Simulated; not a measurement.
The plutonium ion Pu2+, 92 electrons, occupied as [Rn] 5f6.

Calculated with a radial shooting solver on a logarithmic mesh with Libxc functionals: non-relativistic Kohn-Sham, LB94 model potential, spin-polarised, spherical densities, point nucleus; open shells are filled with parallel spins first (spin-orbit coupling, left out, can overturn this in heavy ions); relativity is left out, which matters for an element this heavy.

Energy parts (hartree):
part                   energy
kinetic            27057.3825
electron-nucleus  -64118.6520
Hartree            10500.3253
(The LB94 potential has no energy functional, so no total or exchange-correlation energy is given.)

Orbitals (lengths in bohr, moments of r in powers of bohr):
orbital,occ.,eigenvalue (hartree),<r>,<r^4>
1s down,1,-3869.646,0.01607,2.995e-07
1s up,1,-3869.646,0.01607,2.995e-07
2s down,1,-675.0708,0.06720,0.00004666
2s up,1,-675.0693,0.06720,0.00004666
2p down,3,-653.9426,0.05663,0.00002885
2p up,3,-653.9415,0.05663,0.00002885
3s up,1,-171.9782,0.1670,0.001488
3s down,1,-171.9642,0.1670,0.001487
3p up,3,-161.5102,0.1582,0.001287
3p down,3,-161.4986,0.1582,0.001286
3d up,5,-141.8768,0.1369,0.0008171
3d down,5,-141.8709,0.1369,0.0008168
4s up,1,-44.39348,0.3555,0.02844
4s down,1,-44.38528,0.3556,0.02848
4p up,3,-39.50804,0.3544,0.02909
4p down,3,-39.49928,0.3546,0.02912
4d up,5,-30.37534,0.3496,0.02983
4d down,5,-30.36448,0.3497,0.02988
4f up,7,-17.69686,0.3341,0.02938
4f down,7,-17.68128,0.3343,0.02944
5s up,1,-10.07550,0.7307,0.4970
5s down,1,-10.05380,0.7290,0.4918
5p up,3,-8.16836,0.7609,0.6002
5p down,3,-8.14103,0.7587,0.5921
5d up,5,-4.82753,0.8434,0.9772
5d down,5,-4.78588,0.8391,0.9550
6s up,1,-2.01516,1.638,12.96
6s down,1,-1.91666,1.654,13.68
6p up,3,-1.48581,1.845,21.67
6p down,3,-1.39897,1.881,23.81
5f up,6,-1.05804,1.219,6.515
5f down,0,-0.98254,1.215,6.786
6d up,0,-0.75683,2.579,88.45
6d down,0,-0.70959,2.695,106.2
7s up,0,-0.66851,3.671,308.8
7s down,0,-0.65121,3.745,336.0

The highest occupied level is 5f up at -28.791 eV. Summed over all electrons, <r^2> = 58.21 bohr^2, which gives a Langevin (diamagnetic) susceptibility term of -46.1 x 10^-6 cm^3/mol.

The calculation behind this took 0.58 s (wall time) on one thread (processor not recorded).
